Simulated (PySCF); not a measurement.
C4H10Zn. Atoms are numbered in the order given.

```xyz
15

Zn     0.0000     0.0000     0.1692
C      0.6143     1.8656     0.1707
C     -0.3683     2.8786    -0.4352
H      0.8539     2.1436     1.2218
H      1.5870     1.9033    -0.3696
H     -0.6003     2.6538    -1.4978
H     -1.3387     2.8958     0.1046
H      0.0263     3.9189    -0.4104
C     -0.6143    -1.8656     0.1707
C      0.3683    -2.8786    -0.4352
H     -0.8539    -2.1436     1.2218
H     -1.5870    -1.9033    -0.3696
H      0.6003    -2.6538    -1.4978
H      1.3387    -2.8958     0.1046
H     -0.0263    -3.9189    -0.4104
```

Geometry optimised at PBE-D3(BJ)/def2-SVP. The isomer is the one that the SMILES or the coordinates give; other isomers of the formula were not compared. Other conformers were not sampled.

All values below come from PySCF with PBE-D3(BJ)/def2-SVP.

Frequencies are harmonic and unscaled.

A small imaginary wavenumber (i) marks a very flat motion, where grid noise or a shallow saddle decides the sign.

Task: List the normal modes with their intensities. (The exact figures need the calculation; the answer reports its results.)

Result: 
```tsv
mode	ν (cm⁻¹)	IR (km/mol)	moving atoms (share of kinetic energy)
1	7i	0.0	C 49 %, H 40 %, Zn 10 %
2	70	0.3	C 43 %, H 30 %, Zn 27 %
3	92	0.6	H 44 %, C 35 %, Zn 21 %
4	177	0.5	C 60 %, H 36 %
5	214	0.2	H 81 %, C 16 %
6	247	1.6	H 74 %, C 18 %, Zn 9 %
7	268	6.2	C 43 %, H 28 %, Zn 28 %
8	458	0.2	C 75 %, H 25 %
9	553	37.2	C 46 %, Zn 27 %, H 27 %
10	583	14.1	H 74 %, C 22 %
11	617	30.8	H 77 %, C 21 %
12	893	0.5	H 92 %
13	906	1.1	H 91 %, C 9 %
14	930	1.4	H 88 %, C 12 %
15	937	10.7	H 86 %, C 14 %
16	1009	1.7	C 79 %, H 21 %
17	1017	22.6	C 76 %, H 24 %
18	1157	0.0	H 65 %, C 35 %
19	1165	8.1	H 62 %, C 38 %
20	1202	0.6	H 76 %, C 24 %
21	1204	2.8	H 77 %, C 23 %
22	1344	17.2	H 82 %, C 18 %
23	1345	0.0	H 82 %, C 18 %
24	1383	0.1	H 91 %, C 9 %
25	1383	2.2	H 91 %, C 9 %
26	1423	2.3	H 96 %
27	1423	0.4	H 96 %
28	1432	2.2	H 97 %
29	1432	9.4	H 97 %
30	2943	119.7	H 97 %
31	2944	13.1	H 97 %
32	2956	31.6	H 95 %
33	2957	3.4	H 95 %
34	3003	10.7	H 91 %, C 9 %
35	3003	2.5	H 91 %, C 9 %
36	3016	10.7	H 91 %, C 9 %
37	3016	48.0	H 91 %, C 9 %
38	3038	13.8	H 91 %, C 9 %
39	3038	58.1	H 91 %, C 9 %
```
